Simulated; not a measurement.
Gas-phase electronic energies from the program, PBE0-D4/def2-TZVP geometries. CCSD(T)/CBS adds triple-zeta CCSD(T) − MP2 to the extrapolated MP2 energy (def2 sets, frozen cores). Functionals use def2-TZVPP. B3LYP here is the variant with VWN-RPA as its local correlation; programs differ in this. def2 core potentials past Kr. For Te outer-core shells are correlated without core-valence functions, which leaves a few kJ/mol of doubt a bond. Each species was taken in one conformer, which may not be the lowest.

`[SiH3][SiH2][TeH]` + `C=C[Si](N)(O)Cl` → `C=C[Si](N)(Cl)O[SiH3]` + `[SiH3][TeH]`  (cleavage of the Si–Si bond)

```tsv
level	ΔE (kcal/mol)
PBE0-D4	-20.0
ωB97M-V	-25.0
B2PLYP	-25.3
PBE	-17.6
B3LYP	-24.4
CCSD/def2-TZVPP	-25.2
HF/def2-QZVPP	-31.7
MP2/def2-QZVPP	-25.7
```

**Question.** What does CCSD(T)/CBS give? (Best estimate.)

**Answer.** Computed: -24.0 kcal/mol. The listed levels differ from it by 4.0, -1.0, -1.3, 6.4, -0.4, -1.2, -7.7, -1.7 kcal/mol.

Largest T1 diagnostic among the species: 0.012.

In def2-TZVPP, CCSD(T) changes the Hartree–Fock value by +6.8 kcal/mol (the triples alone add +1.0 kcal/mol) and MP2 changes it by +5.4 kcal/mol. From PBE to PBE0 (25 % exact exchange), in def2-TZVPP and without D4, ΔE moves by −2.2 kcal/mol.

CCSD(T)/CBS has its own doubt, a few kJ/mol and more with outer-core shells, so smaller differences from it don't rank the levels.

Wall times of runs on species here (6 to 15 atoms): PBE0-D4/def2-TZVPP single point (4 runs), 1.9 to 6 s each on 2 threads, plus one NVIDIA H100 GPU for 2 of the runs; PBE0-D4/def2-TZVP vibrational analysis (2 runs), 53 s to 3.1 min each on 2 threads. They ran on AMD EPYC 7R13 or Arm Neoverse V1 (where recorded). Some hosts and some GPUs were shared, so the times are rough. The program was a development build.
